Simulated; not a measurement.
phosphorus atom (P), quartet.

The input:
Input:
```yaml
crystal:
  periodic: [false, false, false]
  atoms:
    - {symbol: P, position_ang: [0.00000000, 0.00000000, 0.00000000]}
basis:
  gaussian:
    orbitals: 6-311G__.json
magnetization: {spin_polarized: true, initial_magnetization: 3}
correlation: {method: ccsd_t}
```
The basis file holds 6-311G** in the JSON format of the Basis Set Exchange.

Q: What does this run give for the coupled-cluster correlation energy (without the perturbative part), number of basis functions, MP2 correlation energy, total energy, T1 diagnostic?

A: 
- coupled-cluster correlation energy (without the perturbative part) = -0.0762 Eh
- number of basis functions = 27
- MP2 correlation energy = -0.0604 Eh
- total energy = -340.7851 Eh
- T1 diagnostic = 0.006
